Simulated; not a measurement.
Reaction (redistribution): `C[SiH2][SiH2]Cl` + `SB(S)S` → `C[SiH2][SiH2]S` + `SB(S)Cl`

Computed with an electronic-structure code on PBE0-D4/def2-TZVP structures; ΔE is electronic, products minus reactants. CCSD(T)/CBS adds triple-zeta CCSD(T) − MP2 to the extrapolated MP2 energy (def2 sets, frozen cores). This one scheme is used for every species. Functionals use def2-TZVPP. Each species was taken in one conformer, which may not be the lowest.

```json
{"level": "B97M-V", "ΔE (kJ/mol)": "15.9"}
{"level": "r2SCAN0-D4", "ΔE (kJ/mol)": "17.1"}
{"level": "HF/def2-QZVPP", "ΔE (kJ/mol)": "22.2"}
{"level": "HF/CBS(def2)", "ΔE (kJ/mol)": "22.3"}
```

Problem. What does CCSD(T)/CBS give? (Estimate.)

Solution. Computed: +18.6 kJ/mol. The listed levels differ from it by -2.7, -1.5, 3.6, 3.7 kJ/mol.

Largest T1 diagnostic among the species: 0.013.

Leaving LDA and LC-ωPBE aside and taking each functional with its dispersion term where it has one, the values, not all of them listed here, spread over 5.6 kJ/mol, from PBE-D4 to BHLYP-D4. In def2-TZVPP, CCSD(T) changes the Hartree–Fock value by −4.8 kJ/mol (the triples alone add −0.8 kJ/mol) and MP2 changes it by −3.9 kJ/mol. At CCSD(T), def2-SVP lies −8.1 kJ/mol from the extrapolated value and def2-TZVPP −1.8 kJ/mol.

CCSD(T)/CBS has its own doubt, a few kJ/mol and more with outer-core shells, so smaller differences from it don't rank the levels.

Wall times of runs on species here (6 to 12 atoms): CCSD(T)/def2-SVP single point (4 runs), 0.95 to 11 s each; BHLYP-D4/def2-TZVPP single point (4 runs), 1.9 to 12 s each; MP2/def2-QZVPP single point (3 runs), 8 to 24 s each; PBE0-D4/def2-TZVP vibrational analysis (4 runs), 47 s to 7.8 min each. They ran on 2 to 4 threads of Arm Neoverse V1 (where recorded). Some hosts were shared with other jobs. The program was a development build.
